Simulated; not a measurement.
Mc, configuration [Rn] 5f14 6d10 7s2 7p3 (a chosen configuration; the ground configuration is not known).

Calculated with a radial shooting solver on a logarithmic mesh with Libxc functionals: scalar-relativistic Kohn-Sham, LDA (Slater exchange, Perdew-Wang correlation), spin-polarised, spherical densities, point nucleus; open shells are filled with parallel spins first (spin-orbit coupling, left out, can overturn this in heavy ions).

Energy parts (hartree):
| part | energy |
|---|---|
| total | -50632.5961 |
| kinetic | 70657.2424 |
| electron-nucleus | -138358.7986 |
| Hartree | 17766.5781 |
| exchange-correlation | -697.6181 |

Orbitals (lengths in bohr, moments of r in powers of bohr; r(max) is where P^2 peaks):
orbital  occ.  eigenvalue (hartree)    r(max)   <1/r>      <r^4>
1s up       1             -7681.995  0.004776   209.2  5.039e-08
1s down     1             -7681.994  0.004776   209.2  5.039e-08
2s up       1             -1587.173   0.03212   49.05  6.013e-06
2s down     1             -1587.172   0.03212   49.05  6.013e-06
2p up       3             -1153.958   0.03071   32.55  8.060e-06
2p down     3             -1153.957   0.03071   32.55  8.060e-06
3s up       1             -427.9434   0.09387   17.15  0.0002175
3s down     1             -427.9430   0.09387   17.15  0.0002175
3p up       3             -313.1788    0.1043   12.76  0.0003490
3p down     3             -313.1783    0.1043   12.76  0.0003490
3d up       5             -250.2046   0.08666   11.41  0.0002849
3d down     5             -250.2042   0.08666   11.41  0.0002849
4s up       1             -124.0681    0.2087   7.431   0.004057
4s down     1             -124.0675    0.2087   7.431   0.004057
4p up       3             -87.12314    0.2378   5.817   0.007039
4p down     3             -87.12249    0.2378   5.817   0.007039
4d up       5             -63.21258    0.2409   5.185   0.008585
4d down     5             -63.21192    0.2409   5.185   0.008585
4f up       7             -41.50590    0.2022   4.816   0.007658
4f down     7             -41.50527    0.2022   4.816   0.007658
5s up       1             -33.27949    0.4144   3.522    0.05725
5s down     1             -33.27841    0.4144   3.522    0.05725
5p up       3             -20.89882    0.4819   2.799     0.1107
5p down     3             -20.89769    0.4819   2.799     0.1107
5d up       5             -12.09005    0.5292   2.394     0.1865
5d down     5             -12.08865    0.5292   2.394     0.1864
5f up       7              -4.10116    0.5773   1.972     0.4030
5f down     7              -4.09932    0.5773   1.972     0.4027
6s up       1              -6.60270    0.8114   1.624     0.9206
6s down     1              -6.59993    0.8114   1.624     0.9203
6p up       3              -3.15428    0.9937   1.231      2.409
6p down     3              -3.15101    0.9938   1.231      2.396
6d up       5              -0.80030     1.255  0.8777      10.22
6d down     5              -0.78782     1.252  0.8850      9.663
7s up       1              -0.71202     1.799  0.6285      33.29
7s down     1              -0.67824     1.784  0.6384      31.54
7p up       3              -0.17984     2.657  0.3866      237.9
7p down     0              -0.12868     2.629  0.3808      297.2

The highest occupied level is 7p up at -4.894 eV. Spin moment in Bohr magnetons: 3. The density falls to 0.001 e/bohr^3 at r = 4.90 bohr. Summed over all electrons, <r^2> = 94.59 bohr^2, which gives a Langevin (diamagnetic) susceptibility term of -74.9 x 10^-6 cm^3/mol.

Run on one thread of a shared host, so times are rough (Arm Neoverse N1): 0.53 s of CPU time, 0.53 s wall, 14 iterations on 2728 mesh points.
